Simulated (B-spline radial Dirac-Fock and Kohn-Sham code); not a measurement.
Scattering functions of Er

System: the Er atom in the configuration [Xe] 4f14 (not the ground configuration).

Level of theory: relativistic Hartree-Fock (Dirac-Fock) wave functions, averaged over the configuration; a radial atomic solver. f₀ is the Fourier transform of the spherical electron density, S the Waller-Hartree incoherent function, and s = sin θ/λ. The electron scattering factor follows from the Mott-Bethe formula f_e = 0.023934 Å⁻¹·(Z − f₀)/s².

```tsv
s (Å⁻¹)	f₀	S	f_e (Å)
0	68.000	0.000	–
0.05	66.686	1.954	12.582
0.1	64.321	4.618	8.806
0.15	61.165	7.485	7.271
0.2	57.574	10.189	6.238
0.25	53.896	12.632	5.401
0.3	50.355	14.869	4.692
0.35	47.065	16.950	4.090
0.4	44.059	18.888	3.581
0.45	41.323	20.686	3.153
0.5	38.828	22.356	2.793
0.6	34.432	25.397	2.232
0.7	30.679	28.152	1.823
0.8	27.473	30.685	1.516
0.9	24.769	33.025	1.277
1	22.527	35.203	1.088
1.1	20.694	37.243	0.936
1.2	19.205	39.160	0.811
1.4	16.977	42.610	0.623
1.6	15.332	45.515	0.492
1.8	13.931	47.896	0.399
2	12.618	49.846	0.331
2.5	9.619	53.487	0.224
3	7.371	56.116	0.161
3.5	5.981	58.144	0.121
4	5.173	59.754	0.094
5	4.213	62.114	0.061
6	3.409	63.702	0.043
```

f₀ starts at the number of electrons, 68, and has fallen to half at s ≈ 0.61 Å⁻¹. The sum of ⟨r²⟩ over the electrons is 109.3 bohr². It fixes the forward electron scattering factor, f_e(0) = (a₀/3)Σ⟨r²⟩ = 19.281 Å.

Values without a named source are computed, but for edge energies of neutral atoms, which are taken from tables.
